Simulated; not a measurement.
`C[O][Al]([F])[Br]` + `C=C(C)F` → `C[O][AlH][Br]` + `C=C(F)CF`  (formal exchange of groups at the Al–F bond)

Computed with an electronic-structure code on PBE0-D4/def2-TZVP structures; ΔE is electronic, products minus reactants. CCSD(T)/CBS adds triple-zeta CCSD(T) − MP2 to the extrapolated MP2 energy (def2 sets, frozen cores). DFT in def2-TZVPP. For Br outer-core shells are correlated without core-valence functions, which leaves a few kJ/mol of doubt a bond. Scalar relativity is left out up to krypton. Each species was taken in one conformer, which may not be the lowest.

| species | ωB97M-V energy (Eh) |
| --- | --- |
| `C[O][Al]([F])[Br]` | -3031.63589 |
| `C=C(C)F` | -217.15124 |
| `C[O][AlH][Br]` | -2932.27849 |
| `C=C(F)CF` | -316.40837 |

(1) Work out ΔE.

(2) What do rigid-rotor, harmonic-oscillator terms from PBE0-D4/def2-TZVP frequencies (298.15 K, 1 bar) make of the CCSD(T)/CBS value? (Best estimate.)

Largest T1 diagnostic among the species: 0.012.

Answers

(1) ΔE = (-2932.27849) + (-316.40837) − (-3031.63589) − (-217.15124) = 0.10027 Eh = +263.3 kJ/mol. CCSD(T)/CBS gives +275.3 kJ/mol.

(2) The program gave: ΔZPE = -7.0 kJ/mol, ΔH = +267.5 kJ/mol, ΔS = -4 J/(mol·K), ΔG = +268.6 kJ/mol.

From BLYP to BHLYP (50 % exact exchange), in def2-TZVPP and without D4, ΔE moves by +7.4 kJ/mol. Leaving LDA and LC-ωPBE aside and taking each functional with its dispersion term where it has one, the values, not all of them listed here, spread over 15.5 kJ/mol, from PBE-D4 to PBE-QIDH. LDA lies −4.7 kJ/mol from PBE without D4.

Wall times of runs on species here (8 to 9 atoms): LC-wPBE/def2-TZVPP single point, 1.3 s on 4 threads; PBE0-D4/def2-TZVPP single point (4 runs), 1.4 to 3.1 s each on 2 to 4 threads; PBE0-D4/def2-TZVP relaxation (4 runs), 11 to 31 s each on 2 to 4 threads; CCSD(T)/def2-TZVPP single point (4 runs), 37 s to 2.9 min each on 2 to 4 threads. They ran on Arm Neoverse V1 or Arm Neoverse V2 (where recorded). Some hosts were shared, so the times are rough. The program was a development build.
